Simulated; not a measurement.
Values are calculated unless marked as measured or tabulated.
Species: Tc3+. Configuration: [Kr] 4d4. Code: a radial shooting solver on a logarithmic mesh with Libxc functionals. Model: Dirac Kohn-Sham, HCTH/407, spin-unpolarised, spherical densities, finite nucleus; open shells fill j = l - 1/2 first; Fermi nuclear charge, rms radius 4.4112 fm.

Unscreened Slater integrals over Kohn-Sham orbitals (cm^-1). Large and small components are both included. Empty in this configuration: 4d5/2.

| integral | value |
|---|---|
| F0(4d3/2,4d3/2) | 132520 |
| F2(4d3/2,4d3/2) | 66998 |
| F0(4d3/2,4p3/2) | 147780 |
| F2(4d3/2,4p3/2) | 73478 |
| G1(4d3/2,4p3/2) | 92202 |
| G3(4d3/2,4p3/2) | 56499 |
| F0(4d3/2,4p1/2) | 149060 |
| G1(4d3/2,4p1/2) | 91477 |
| F0(4d3/2,4s1/2) | 153010 |
| G2(4d3/2,4s1/2) | 67003 |
| F0(4d3/2,4d5/2) | 131980 |
| F2(4d3/2,4d5/2) | 66728 |
| G2(4d3/2,4d5/2) | 66704 |
| G4(4d3/2,4d5/2) | 43798 |
| F0(4p3/2,4p3/2) | 169860 |
| F2(4p3/2,4p3/2) | 89571 |
| F0(4p3/2,4p1/2) | 171880 |
| G2(4p3/2,4p1/2) | 90437 |
| F0(4p3/2,4s1/2) | 178080 |
| G1(4p3/2,4s1/2) | 120680 |
| F0(4p3/2,4d5/2) | 147020 |
| F2(4p3/2,4d5/2) | 72906 |
| G1(4p3/2,4d5/2) | 91280 |
| G3(4p3/2,4d5/2) | 55921 |
| F0(4p1/2,4p1/2) | 173990 |
| F0(4p1/2,4s1/2) | 180460 |
| G1(4p1/2,4s1/2) | 123240 |
| F0(4p1/2,4d5/2) | 148280 |
| G3(4p1/2,4d5/2) | 55365 |
| F0(4s1/2,4s1/2) | 187820 |
| F0(4s1/2,4d5/2) | 152160 |
| G2(4s1/2,4d5/2) | 66085 |
| F0(4d5/2,4d5/2) | 131450 |
| F2(4d5/2,4d5/2) | 66468 |
| F4(4d5/2,4d5/2) | 43641 |

Timing: the calculation behind this needed 0.18 s of wall time on one thread (processor not recorded).
